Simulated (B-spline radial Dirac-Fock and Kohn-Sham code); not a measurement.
## Ionisation of each subshell: Ra⁴⁰⁺

System: radium as Ra⁴⁰⁺ in the configuration [Kr] 4d10 4f2; nuclear rms radius 5.7211 fm (A = 226).

Model: Dirac-Fock ΔSCF + Breit + QED. Program: a B-spline atomic structure program. Correlation and solid-state effects are left out. Energies are counted from the vacuum level.

All terms are in eV, carry their sign (relaxation lowers the binding energy) and add up to the binding energy; ⟨r⟩ is the mean radius of the orbital in the initial state.

| subshell | −ε (Koopmans) | relaxation | Breit | self-energy | vacuum polarisation | binding energy | ⟨r⟩ (bohr) |
| --- | --- | --- | --- | --- | --- | --- | --- |
| K (1s) | 106311.8 | -74.19 | -412.01 | -285.75 | 66.98 | 105606.8 | 0.015 |
| L1 (2s) | 21057.1 | -34.33 | -50.83 | -45.34 | 10.16 | 20936.7 | 0.060 |
| L2 (2p1/2) | 20306.8 | -39.73 | -83.51 | -3.04 | 0.99 | 20181.5 | 0.049 |
| L3 (2p3/2) | 17228.4 | -34.58 | -46.64 | -4.06 | -0.31 | 17142.8 | 0.059 |
| M1 (3s) | 6533.6 | -11.55 | -10.48 | -10.77 | 2.39 | 6503.2 | 0.156 |
| M2 (3p1/2) | 6197.1 | -12.72 | -17.25 | -1.00 | 0.26 | 6166.4 | 0.147 |
| M3 (3p3/2) | 5479.4 | -10.77 | -9.23 | -1.09 | -0.09 | 5458.2 | 0.164 |
| M4 (3d3/2) | 4946.6 | -13.37 | -7.76 | 0.69 | -0.10 | 4926.0 | 0.142 |
| M5 (3d5/2) | 4799.1 | -12.65 | -5.26 | 0.30 | -0.10 | 4781.4 | 0.147 |
| N1 (4s) | 2730.7 | -2.13 | -3.05 | -3.21 | 0.71 | 2723.0 | 0.326 |
| N2 (4p1/2) | 2578.5 | -2.27 | -4.90 | -0.29 | 0.08 | 2571.2 | 0.323 |
| N3 (4p3/2) | 2365.1 | -1.83 | -2.53 | -0.32 | -0.03 | 2360.4 | 0.350 |
| N4 (4d3/2) | 2120.4 | -2.06 | -1.99 | 0.19 | -0.03 | 2116.5 | 0.341 |
| N5 (4d5/2) | 2077.8 | -1.89 | -1.27 | 0.08 | -0.03 | 2074.7 | 0.349 |
| N6,7 (4f) | 1794.2 | -2.30 | -0.23 | 0.14 | -0.02 | 1791.7 | 0.325 |

For the deepest level, K (1s), the Breit terms make up -0.390 % of the binding energy, QED -0.207 % and orbital relaxation -0.070 %.

Spin-orbit splittings: 2p 3038.7 eV, 3p 708.2 eV, 3d 144.6 eV, 4p 210.7 eV, 4d 41.77 eV.

Going to the tabulated ground configuration of the next ion removes an electron from N6,7 (4f), computed at 1791.7 eV. NIST lists 1820 ± 90 eV as the ionisation energy of this species (theoretical), +28.26 eV from the computed value, within the stated uncertainty.
